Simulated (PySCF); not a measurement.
Work out the structure from these simulated measurements.

Elements present: C, Cl, H and N. Monoisotopic mass: 137.0032 u.

| Property | Result |
| --- | --- |
| Dipole | 3.92 D [PBE0/pcSseg-1] |
| Rotational structure | rotational constants A, B, C: 2.809, 0.897, 0.680 GHz [GFN2-xTB] |
| NMR, other nuclei | isotropic shieldings of nuclei other than C and H, by class: -51 (1 N), 699 (1 Cl) ppm [GIAO PBE0/pcSseg-1] |
| 13C NMR | chemical shifts (computed TMS as zero) by class: 147.4 (1 C), 140.2 (1 C), 138.9 (1 C), 137.5 (1 C), 135.7 (1 C), 123.5 (1 C), 119.2 (1 C) ppm [GIAO PBE0/pcSseg-1] |
| 1H NMR | chemical shifts (computed TMS as zero) by class: 7.92 (1 H), 7.79 (1 H), 7.79 (1 H), 7.70 (1 H) ppm [GIAO PBE0/pcSseg-1] |

The electronic properties come from PySCF, for the isolated species, density fitting. Levels stand in brackets. Geometry: GFN2-xTB; no solvent, vibrations or thermal averaging. NMR classes are plain means over equivalent atoms (diastereotopic ones count apart unless rotation or inversion swaps them), as if these changed places fast.

Question: Which formula fits the mass and the elements?

Answer: C7H4ClN (calculated 137.0032). No other formula that holds each of these elements comes within 0.0003 u with a fitting electron parity and a possible valence count.

Question: Give a SMILES that accounts for the data.

Answer: Numbering: `[N:1]#[C:2][c:3]1[cH:4][cH:5][cH:6][c:7]([Cl:8])[cH:9]1`. Its formula, C7H4ClN, gives 6 degrees of unsaturation: 1 ring and 5 π bonds in the structure found (Kekulé form). 7 carbons fall into 7 classes; from least to most shielded: aromatic C–Cl carbon [C7] (147.4 ppm), aromatic CH carbon [C9] (140.2 ppm), aromatic CH carbon [C6] (138.9 ppm), aromatic CH carbon [C4] (137.5 ppm), aromatic CH carbon [C5] (135.7 ppm), nitrile carbon [C2] (123.5 ppm), substituted aromatic carbon [C3] (119.2 ppm). Hydrogen classes from least to most shielded: 1 H on an aromatic CH carbon, C9 (7.92 ppm), 1 H on an aromatic CH carbon, C4 (7.79 ppm), 1 H on an aromatic CH carbon, C6 (7.79 ppm), 1 H on an aromatic CH carbon, C5 (7.70 ppm). The other shieldings belong to: -51 ppm, nitrile nitrogen [N1]; 699 ppm, aryl chlorine [Cl8]. The optimised geometry has point group Cs and is an asymmetric top. Structure: `N#CC1=CC=CC(Cl)=C1` (3-chlorobenzonitrile). Computed isomers that give other values at the same levels: `N#Cc1ccc(Cl)cc1` (rotational constant A: 5.704 GHz; this holds for the one conformer computed); `C=C1C=C(Cl)C=C1C#N` (13C chemical shifts (computed TMS as zero) by class: 154.9 (1 C), 152.8 (1 C), 150.1 (1 C), 138.8 (1 C), 130.9 (1 C), 119.0 (1 C), 113.7 (1 C) ppm); `N#Cc1ccccc1Cl` (rotational constant A: 2.016 GHz; this holds for the one conformer computed). The assignments are read from this structure; whether some other isomer fits the data as well wasn't checked.

Time and hardware: 4 timed runs behind this (inputs of 13 atoms) took 27 to 56 s of wall time each, on one thread (processor not recorded).
